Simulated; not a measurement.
A nudged elastic band was laid between two geometries of BrCl2F2HHf (7 atoms, charge 0, multiplicity 1).

Method: RKS B3LYP-D4/def2-SVP.

| Quantity | Value |
| --- | --- |
| movable images | 5 |
| climbing image | yes |
| spring | 5.0 eV/Å² |
| optimiser | quadratic models (default) |
| start path | through a guess of the saddle point |
| force threshold | 0.03 eV/Å |
| iteration limit | 60 |
| end points | relaxed |

Initial state:

```xyz
7
Properties=species:S:1:pos:R:3
Hf 0.026 0.000 -0.071
F 0.238 0.000 1.836
F 1.832 0.000 -0.648
Cl -0.826 1.989 -1.014
Cl -0.826 -1.989 -1.014
Br -2.896 0.000 1.403
H -2.190 0.000 2.649
```

Final state:

```xyz
7
Properties=species:S:1:pos:R:3
Hf -0.500 -0.001 -0.085
F -0.095 -0.006 2.195
F 1.395 0.005 0.120
Cl -0.820 1.894 -1.413
Cl -0.816 -1.898 -1.412
Br -2.779 0.005 1.262
H -1.026 0.001 2.474
```

(1) What changes between the two ends?

(2) Give the energies along the band, and the barrier.

(3) What is the geometry of the highest image?

(4) What are the harmonic wavenumbers there?

Answers

(1) Bonds broken: Br6–H7. Bonds formed: F2–H7.

(2) The forces met the threshold. The highest image is number 4 of 0 to 6, 0.42 eV above the first end and 0.15 eV above the last; the last end lies 0.27 eV above the first. A vibrational analysis at the climbing image gives one clearly imaginary mode, 487i cm⁻¹: a first-order saddle point. The orbitals stay closed-shell, which can raise the energy where a bond breaks towards radicals; this wasn't checked here.

| image | path coordinate (Å) | energy (eV) | Br6–H7 (Å) | F2–H7 (Å) |
| --- | --- | --- | --- | --- |
| 0 | 0.00 | 0.00 | 1.43 | 2.56 |
| 1 | 0.34 | 0.02 | 1.43 | 2.19 |
| 2 | 0.68 | 0.10 | 1.44 | 1.86 |
| 3 | 1.02 | 0.26 | 1.49 | 1.56 |
| 4 | 1.36 | 0.42 | 1.66 | 1.21 |
| 5 | 1.68 | 0.32 | 1.92 | 1.02 |
| 6 | 1.99 | 0.27 | 2.13 | 0.97 |

(3) 
```xyz
7
Properties=species:S:1:pos:R:3:forces:R:3
Hf -0.339 0.000 -0.018 -0.01 0.00 0.00
F -0.088 0.001 2.067 0.00 0.00 0.00
F 1.555 -0.001 -0.123 0.01 0.00 0.00
Cl -0.856 1.932 -1.232 0.00 0.00 0.00
Cl -0.856 -1.932 -1.233 0.00 0.00 0.00
Br -2.767 -0.001 1.458 0.00 0.00 0.00
H -1.290 0.000 2.222 0.00 0.00 0.00
```

(4) 487i, 27, 91, 94, 103, 154, 165, 213, 379, 394, 399, 662, 730, 799, 1292 cm⁻¹.

The run took 2.8 min on 4 threads of Intel(R) Xeon(R) Platinum 8259CL CPU @ 2.50GHz (Skylake/Cascade Lake), on a shared host, peak memory 0.42 GiB.
